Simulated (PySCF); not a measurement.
**TDDFT excited states: C4H5F3O**

Compound: C4H5F3O.
Numbering: `[F:1][C:2]([F:3])([F:4])[C@@H:5]1[CH2:6][CH2:7][O:8]1` (hydrogens: H9 on C5; H10, H11 on C6; H12, H13 on C7)

Theory: TDDFT PBE0/def2-SVPD, vertical, gas phase, core orbitals frozen in the response (PySCF 2.14.0, density-fitted response routines). Geometry: GFN2-xTB; no solvent, vibrations or thermal averaging. Torsions of this conformer, `[F:1][C:2]([F:3])([F:4])[C@@H:5]1[CH2:6][CH2:7][O:8]1`: F1–C2–C5–C6 171°.

Q: Predict the UV-vis stick spectrum at this level.

A: 

```
state  E (eV)  ν̃ (cm⁻¹)       f  |μ| (D)  main configurations (H = HOMO, L = LUMO)
   S1    7.23      58280  0.0011     0.20                    H→L+1 (77%), H→L (20%)
   S2    7.49      60410   0.013     0.67                    H→L (78%), H→L+1 (19%)
   S3    7.97      64250  0.0035     0.34                               H→L+2 (96%)
   S4    8.38      67580  0.0036     0.33                               H→L+3 (95%)
   S5    8.83      71200   0.016     0.68                H-1→L+1 (64%), H-1→L (32%)
   S6    8.87      71550  0.0085     0.50                               H→L+4 (92%)
```

Triplets, Tamm–Dancoff:

```json
{"state": "T1", "E (eV)": "6.80", "λ (nm)": "182.4", "main configurations (H = HOMO, L = LUMO)": "H→L+1 (87%)"}
{"state": "T2", "E (eV)": "7.32", "λ (nm)": "169.3", "main configurations (H = HOMO, L = LUMO)": "H→L (90%)"}
```

The lowest singlet lies at 7.23 eV (172 nm, vacuum ultraviolet) and is very weak; its leading configuration is HOMO→LUMO+1 (77%). The most intense listed level is S5 at 8.83 eV (140 nm, f = 0.016), 1.60 eV above S1. Löwdin shares by element: HOMO oxygen 56%, carbon 18% or more, hydrogen 6% or more (atoms not listed hold the other 20%); LUMO carbon 41% or more, hydrogen 13% or more (atoms not listed hold the other 46%). Weighted by f, the mean energy of these states is 8.31 eV. Of the 6 states listed, 2 reach f = 0.01 and none stays under 0.0005. Orbital energies (eV): HOMO-3 -11.25, HOMO-2 -10.20, HOMO-1 -9.58, HOMO -8.07, LUMO 0.58, LUMO+1 0.78, LUMO+2 1.12. Singlets were solved by full linear response, triplets in the Tamm–Dancoff approximation.

Hardware: one thread of an Arm Neoverse V2 (shared host). Cost: 27 s of wall time, 0.82 GiB resident at most.

Without π bonds the low states may be Rydberg-like; a valence basis with one diffuse set may place them up to an eV too high.
